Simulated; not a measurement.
System: disilicon carbide, CSi2, net charge 0, singlet state. 
Coordinates optimised at B3LYP-D3(BJ)/def2-TZVP:
SMILES: [Si]=C=[Si]
```xyz
3

Si     0.1151     0.0000    -1.5581
C     -0.5372     0.0000     0.0000
Si     0.1151     0.0000     1.5581
```

Basis-set convergence of Hartree-Fock and CCSD correlation energies (hartree) with the program. Conventions: valence correlation only, UHF/UKS for unpaired electrons, spin-orbit terms neglected. No relativistic terms.

| basis | functions | E(HF) | E(corr, CCSD) |
|---|---|---|---|
| cc-pV(D+d)Z | 60 | -615.62733 | -0.30448 |
| cc-pV(T+d)Z | 108 | -615.65328 | -0.35431 |
| cc-pV(Q+d)Z | 183 | -615.66063 | -0.37087 |

Q: Extrapolate the correlation energy of the two largest sets (X = 3 and 4) as X^-3.

A: E(corr) = (64·(-0.37087) - 27·(-0.35431))/37 = -0.3830 Eh, an estimate of the basis-set limit. The largest set recovers 96.8 % of it.
